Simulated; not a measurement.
Results of a calculation; reference values are marked as such.
All-electron atom: the copper ion Cu+ in [Ar] 3d10.

Code: a radial shooting solver on a logarithmic mesh with Libxc functionals. Model: scalar-relativistic Kohn-Sham, PBE, spin-unpolarised, spherical densities, point nucleus.

Energy parts (eV):
part                       energy
total                  -45022.592
kinetic                 45692.610
electron-nucleus      -108171.600
Hartree                 19289.926
exchange-correlation    -1833.528

Orbitals (lengths in bohr, moments of r in powers of bohr):
1s: occ. 2; eigenvalue (eV) -8859.806; <1/r> 29.16
2s: occ. 2; eigenvalue (eV) -1070.847; <1/r> 6.328
2p: occ. 6; eigenvalue (eV) -925.3718; <1/r> 6.210
3s: occ. 2; eigenvalue (eV) -123.3222; <1/r> 1.994
3p: occ. 6; eigenvalue (eV) -80.7942; <1/r> 1.839
3d: occ. 10; eigenvalue (eV) -13.6586; <1/r> 1.382
4s: occ. 0; eigenvalue (eV) -11.8922; <1/r> 0.4975
4p: occ. 0; eigenvalue (eV) -6.5492; <1/r> 0.3683

The highest occupied level is 3d at -13.659 eV. The density falls to 0.001 e/bohr^3 at r = 3.32 bohr. Summed over all electrons, <r^2> = 19.86 bohr^2, which gives a Langevin (diamagnetic) susceptibility term of -15.7 x 10^-6 cm^3/mol.

Run on one thread of a shared host, so times are rough (Intel(R) Xeon(R) Platinum 8488C): 0.1 s of CPU time, 0.1 s wall, 16 iterations on 2546 mesh points.
